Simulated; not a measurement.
Gas-phase electronic energies from the program, PBE0-D4/def2-TZVP geometries. CCSD(T)/CBS is the MP2 limit (def2-TZVPP, def2-QZVPP) plus CCSD(T) − MP2 in def2-TZVPP, frozen cores. Functionals use def2-TZVPP. B3LYP here is the variant with VWN-RPA as its local correlation; programs differ in this. HSE06 is defined as in plane-wave codes. For Br outer-core shells are correlated without core-valence functions, which leaves a few kJ/mol of doubt a bond. Scalar relativity is left out up to krypton. One conformer a species, not always the lowest. Close contacts that the SMILES don't draw, and that count in the energies: Br···B 2.40 Å in `B[SiH](Br)N=C`; H···Al 1.92 Å in `B[S][Al]([F])[F]`.

Consider the cleavage of the B–Si bond: `B[SiH](Br)N=C` + `[F][Al]([F])[SH]` → `B[S][Al]([F])[F]` + `C=N[SiH2]Br`.

```json
{"level": "LDA (SPW92)", "ΔE (kJ/mol)": "-84.4", "difference from CCSD(T)/CBS": "22.7"}
{"level": "PBE-D4", "ΔE (kJ/mol)": "-84.6", "difference from CCSD(T)/CBS": "22.5"}
{"level": "revPBE-D4", "ΔE (kJ/mol)": "-84.2", "difference from CCSD(T)/CBS": "22.9"}
{"level": "BLYP-D4", "ΔE (kJ/mol)": "-84.5", "difference from CCSD(T)/CBS": "22.6"}
{"level": "r2SCAN-D4", "ΔE (kJ/mol)": "-99.9", "difference from CCSD(T)/CBS": "7.2"}
{"level": "B97M-V", "ΔE (kJ/mol)": "-102.2", "difference from CCSD(T)/CBS": "4.9"}
{"level": "PBE0-D4", "ΔE (kJ/mol)": "-94.4", "difference from CCSD(T)/CBS": "12.7"}
{"level": "B3LYP-D4", "ΔE (kJ/mol)": "-93.1", "difference from CCSD(T)/CBS": "14.0"}
{"level": "r2SCANh-D4", "ΔE (kJ/mol)": "-101.8", "difference from CCSD(T)/CBS": "5.3"}
{"level": "r2SCAN0-D4", "ΔE (kJ/mol)": "-104.3", "difference from CCSD(T)/CBS": "2.8"}
{"level": "BHLYP-D4", "ΔE (kJ/mol)": "-103.4", "difference from CCSD(T)/CBS": "3.7"}
{"level": "CAM-B3LYP-D4", "ΔE (kJ/mol)": "-99.8", "difference from CCSD(T)/CBS": "7.3"}
{"level": "ωB97X-V", "ΔE (kJ/mol)": "-103.5", "difference from CCSD(T)/CBS": "3.6"}
{"level": "ωB97M-V", "ΔE (kJ/mol)": "-102.5", "difference from CCSD(T)/CBS": "4.6"}
{"level": "B2PLYP", "ΔE (kJ/mol)": "-102.8", "difference from CCSD(T)/CBS": "4.3"}
{"level": "PBE", "ΔE (kJ/mol)": "-86.4", "difference from CCSD(T)/CBS": "20.7"}
{"level": "revPBE", "ΔE (kJ/mol)": "-87.2", "difference from CCSD(T)/CBS": "19.9"}
{"level": "BLYP", "ΔE (kJ/mol)": "-88.1", "difference from CCSD(T)/CBS": "19.0"}
{"level": "r2SCAN", "ΔE (kJ/mol)": "-100.4", "difference from CCSD(T)/CBS": "6.7"}
{"level": "PBE0", "ΔE (kJ/mol)": "-96.1", "difference from CCSD(T)/CBS": "11.0"}
{"level": "B3LYP", "ΔE (kJ/mol)": "-96.1", "difference from CCSD(T)/CBS": "11.0"}
{"level": "r2SCANh", "ΔE (kJ/mol)": "-102.4", "difference from CCSD(T)/CBS": "4.7"}
{"level": "r2SCAN0", "ΔE (kJ/mol)": "-105.0", "difference from CCSD(T)/CBS": "2.1"}
{"level": "HSE06", "ΔE (kJ/mol)": "-95.8", "difference from CCSD(T)/CBS": "11.3"}
{"level": "BHLYP", "ΔE (kJ/mol)": "-106.3", "difference from CCSD(T)/CBS": "0.8"}
{"level": "CAM-B3LYP", "ΔE (kJ/mol)": "-101.7", "difference from CCSD(T)/CBS": "5.4"}
{"level": "RPA@PBE/def2-TZVPP", "ΔE (kJ/mol)": "-105.9", "difference from CCSD(T)/CBS": "1.2"}
{"level": "HF/def2-SVP", "ΔE (kJ/mol)": "-121.8", "difference from CCSD(T)/CBS": "-14.7"}
{"level": "MP2/def2-SVP", "ΔE (kJ/mol)": "-128.3", "difference from CCSD(T)/CBS": "-21.2"}
{"level": "CCSD/def2-SVP", "ΔE (kJ/mol)": "-123.2", "difference from CCSD(T)/CBS": "-16.1"}
{"level": "CCSD(T)/def2-SVP", "ΔE (kJ/mol)": "-124.1", "difference from CCSD(T)/CBS": "-17.0"}
{"level": "SCS-MP2/def2-TZVPP", "ΔE (kJ/mol)": "-111.3", "difference from CCSD(T)/CBS": "-4.2"}
{"level": "CCSD/def2-TZVPP", "ΔE (kJ/mol)": "-106.5", "difference from CCSD(T)/CBS": "0.6"}
{"level": "CCSD(T)/def2-TZVPP", "ΔE (kJ/mol)": "-105.6", "difference from CCSD(T)/CBS": "1.5"}
{"level": "HF/def2-QZVPP", "ΔE (kJ/mol)": "-119.0", "difference from CCSD(T)/CBS": "-11.9"}
{"level": "MP2/def2-QZVPP", "ΔE (kJ/mol)": "-111.6", "difference from CCSD(T)/CBS": "-4.5"}
{"level": "SCS-MP2/def2-QZVPP", "ΔE (kJ/mol)": "-112.7", "difference from CCSD(T)/CBS": "-5.6"}
{"level": "HF/CBS(def2)", "ΔE (kJ/mol)": "-119.2", "difference from CCSD(T)/CBS": "-12.1"}
{"level": "MP2/CBS(def2)", "ΔE (kJ/mol)": "-111.9", "difference from CCSD(T)/CBS": "-4.8"}
{"level": "CCSD/CBS(def2)", "ΔE (kJ/mol)": "-108.1", "difference from CCSD(T)/CBS": "-1.0"}
{"level": "CCSD(T)/CBS", "ΔE (kJ/mol)": "-107.1", "difference from CCSD(T)/CBS": "0"}
```

**Question.** What do rigid-rotor, harmonic-oscillator terms from PBE0-D4/def2-TZVP frequencies (298.15 K, 1 bar) make of the CCSD(T)/CBS value? (Best estimate.)

**Answer.** The program gave: ΔZPE = +3.0 kJ/mol, ΔH = -106.0 kJ/mol, ΔS = -13 J/(mol·K), ΔG = -102.3 kJ/mol.

Largest T1 diagnostic among the species: 0.015.

From BLYP to BHLYP (50 % exact exchange), in def2-TZVPP and without D4, ΔE moves by −18.2 kJ/mol. The D4 term adds +3.0 kJ/mol with B3LYP and +1.7 kJ/mol with PBE0; it sums over pairs of atoms, weighted by their polarisabilities, and B3LYP, whose exchange is more repulsive, gets the larger term.

CCSD(T)/CBS has its own doubt, a few kJ/mol and more with outer-core shells, so smaller differences from it don't rank the levels.

Wall times of runs on species here (5 to 10 atoms): BLYP-D4/def2-TZVPP single point (4 runs), 0.75 to 3.1 s each; PBE0-D4/def2-TZVPP single point (4 runs), 1.1 to 3.6 s each; B3LYP-D4/def2-TZVPP single point (4 runs), 1.4 to 6 s each; r2SCAN0-D4/def2-TZVPP single point (4 runs), 1.8 to 6.5 s each; MP2/def2-QZVPP single point (4 runs), 5.5 to 22 s each; PBE0-D4/def2-TZVP vibrational analysis (4 runs), 26 s to 2.3 min each. They ran on 2 to 4 threads of Arm Neoverse V2 or Intel Xeon Platinum 8375C (where recorded). Some hosts were shared with other jobs. The program was a development build.
